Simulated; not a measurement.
Isolated molecules relaxed with PBE0-D4/def2-TZVP; ΔE leaves out vibrations. CCSD(T)/CBS adds triple-zeta CCSD(T) − MP2 to the extrapolated MP2 energy (def2 sets, frozen cores). This one scheme is used for every species. Functionals use def2-TZVPP. One conformer a species, not always the lowest.

Reaction (substitution at a C–Al bond): `[F][AlH][CH2]S` + `C=N` → `C=NCS` + `[F][AlH2]`

`[F][AlH][CH2]S`:

Cartesian coordinates in Å:
```
F -2.527 -0.275 -0.017
Al -1.120 -0.302 -0.873
C 0.571 0.068 0.028
S 0.365 0.407 1.786
H -1.207 -0.632 -2.412
H 1.037 0.918 -0.483
H 1.225 -0.797 -0.131
H 1.657 0.613 2.101
```

`C=N`:

Cartesian coordinates in Å:
```
C 0.223 0.134 -0.291
N -0.373 -0.787 0.330
H 0.223 1.190 0.003
H 0.785 -0.117 -1.192
H -0.859 -0.421 1.150
```

`C=NCS`:

Cartesian coordinates in Å:
```
C 1.155 0.973 -0.465
N -0.069 0.703 -0.352
C -0.426 -0.665 -0.093
S -1.161 -0.863 1.551
H 1.950 0.220 -0.377
H 1.458 2.002 -0.657
H -1.147 -0.989 -0.845
H 0.431 -1.353 -0.105
H -2.192 -0.028 1.343
```

`[F][AlH2]`:

Z-matrix (Å, degrees):
```
Al
F 1 1.650
H 1 1.576 2 117.0
H 1 1.576 2 117.0 3 -179.9
```

```tsv
level	ΔE (kcal/mol)
CAM-B3LYP-D4	10.5
SCS-MP2/def2-TZVPP	10.6
```

Problem. What does CCSD(T)/CBS give? (Best estimate.)

Solution. The program gave: +11.8 kcal/mol. The listed levels differ from it by -1.3, -1.2 kcal/mol.

Problem. What do rigid-rotor, harmonic-oscillator terms from PBE0-D4/def2-TZVP frequencies (298.15 K, 1 bar) make of the CCSD(T)/CBS value? (An estimate is asked.)

Solution. Computed: ΔZPE = -1.0 kcal/mol, ΔH = +10.3 kcal/mol, ΔS = -21 J/(mol·K), ΔG = +11.8 kcal/mol. Modes under 50 cm⁻¹ make the entropy rough.

Largest T1 diagnostic among the species: 0.012.

At CCSD(T), def2-SVP lies −3.6 kcal/mol from the extrapolated value and def2-TZVPP −0.6 kcal/mol. Leaving LDA and LC-ωPBE aside and taking each functional with its dispersion term where it has one, the values, not all of them listed here, spread over 2.6 kcal/mol, from B97M-V to ωB97M-V. LDA lies −2.2 kcal/mol from PBE without D4.

CCSD(T)/CBS has its own doubt, a few kJ/mol and more with outer-core shells, so smaller differences from it don't rank the levels.

Wall-clock times of runs on species here (4 to 9 atoms): CCSD(T)/def2-SVP single point (4 runs), 0.15 to 2.7 s each; CAM-B3LYP-D4/def2-TZVPP single point (4 runs), 0.35 to 4.2 s each; LC-wPBE/def2-TZVPP single point (3 runs), 0.4 to 3.3 s each; B97M-V/def2-TZVPP single point (4 runs), 0.9 to 12 s each; PBE0-D4/def2-TZVP relaxation (4 runs), 1.4 to 22 s each; PBE0-D4/def2-TZVP vibrational analysis (4 runs), 3 s to 2 min each. They ran on 2 to 4 threads of Arm Neoverse V1 or Arm Neoverse V2 (where recorded). Some hosts were shared, and the program was a development build.
